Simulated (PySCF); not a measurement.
Isomers of C6H6FN, one GFN2-xTB conformer each. Single-point energies are computed at PBE0/pcSseg-1 (PySCF, gas phase, no added dispersion term), electronic only.

Problem. Rank them by PBE0/pcSseg-1 energy, lowest first (kJ/mol).
A. `N1=C[C@@H](C#C)[C@H](F)C1`
B. `[CH2:1]=[C:2]1[CH2:3][C@@:4]1([C:5]#[N:6])[CH2:7][F:8]` with C3–C4–C7–F8 -67°
C. `[CH3:1][C:2]#[C:3]/[CH:4]=[N:5]\[CH:6]=[CH:7]/[F:8]` with C4–N5–C6–C7 52°
D. `c1(F)ccccc1N`
E. `NC1=CC=C(F)C=C1`
F. `NC1=CC(F)=CC=C1`
G. `Cc1ccc(F)cn1`

Solution. F (0.0), D (4.1), E (8.1), G (21.9), B (260.0), A (272.4), C (331.6).

As drawn, the lowest has an aromatic ring and an N–H bond, which the highest lacks; the highest has a C≡C bond, a C=N bond and a C=C bond outside aromatic rings, which the lowest lacks. Neighbours about 10 kJ/mol apart or less (Nc1cccc(F)c1 and Nc1ccccc1F; Nc1ccccc1F and Nc1ccc(F)cc1) can change places with a better method, another conformer or zero-point energy. GFN2-xTB itself gives, in the same order: 9.2, 14.6, 12.4, 0.0, 256.5, 202.8, 274.9. GFN2-xTB puts Cc1ccc(F)cn1 lowest instead; measured from each level's own lowest isomer, the values differ by up to 69.6 kJ/mol (C#C[C@@H]1C=NC[C@H]1F: 202.8 against 272.4).

Problem. Which frontier levels, dipoles and rotational constants go with these structures?

Solution. 
```
               SMILES  HOMO (eV, PBE0/pcSseg-1)  LUMO (eV)  dipole (D)     A, B, C (MHz)
         Nc1cccc(F)c1                     -6.12      -0.10        2.98  3763, 1805, 1221
           Nc1ccccc1F                     -6.03      -0.09        1.79  3305, 2246, 1338
         Nc1ccc(F)cc1                     -5.88      -0.33        3.28  5639, 1467, 1165
         Cc1ccc(F)cn1                     -7.36      -0.97        2.15  5721, 1490, 1191
   C=C1C[C@@]1(C#N)CF                     -8.49      -0.77        4.62  2487, 1837, 1297
C#C[C@@H]1C=NC[C@H]1F                     -7.52      -0.39        1.44  3168, 1814, 1345
       CC#C/C=N\C=C/F                     -6.49      -1.49        2.65  3125, 1444, 1107
```

Run times: 7 timed runs behind this (PBE0/pcSseg-1 NMR shielding; inputs of 14 atoms) took 19 to 36 s of wall time each (median 20 s), on one thread of Arm Neoverse N1 or Arm Neoverse V1 (where recorded). Some hosts were shared with other jobs.
